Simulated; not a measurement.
Values are calculated unless marked as measured or tabulated.
Dispersion coefficients C6 (hartree bohr^6) between ground-configuration atoms and ions, from the Casimir-Polder integral (3/pi) of alpha_A(iw) alpha_B(iw). Code: a radial shooting solver on a logarithmic mesh with Libxc functionals. Model: non-relativistic Kohn-Sham, PBE, spin-polarised, spherical densities, point nucleus; open shells are filled with parallel spins first (spin-orbit coupling, left out, can overturn this in heavy ions). Response by self-consistent Sternheimer equations with the Hartree and adiabatic LDA kernel. For heavy and open-shell atoms this level of theory can miss by tens of per cent.

\begin{tabular}{lrrrrrr}
C6 & N & Nd+ & C+ & O+ & Md & F+ \\ \hline
N & 28.18 &  &  &  &  &  \\
Nd+ & 147.0 & 1108 &  &  &  &  \\
C+ & 20.16 & 106.1 & 14.44 &  &  &  \\
O+ & 11.65 & 54.42 & 8.264 & 5.179 &  &  \\
Md & 257.9 & 2076 & 186.6 & 92.63 & 3927 &  \\
F+ & 9.262 & 41.59 & 6.542 & 4.248 & 69.93 & 3.532 \\
\end{tabular}

Static polarisabilities (bohr^3): N ([He] 2s2 2p3) 8.279, Nd+ ([Xe] 4f4 6s1) 112.4, C+ ([He] 2s2 2p1) 6.016, O+ ([He] 2s2 2p3) 2.628, Md ([Rn] 5f13 7s2) 224.8, F+ ([He] 2s2 2p4) 1.890. The combination rule 2 Ca Cb / ((alpha_b/alpha_a) Ca + (alpha_a/alpha_b) Cb) gives 8.235 for O+-C+, against 8.264 from the integral.

Cost: 6 timed runs behind this needed 0.18 to 2.7 s of wall time each (median 0.76 s), on one thread (processor not recorded).
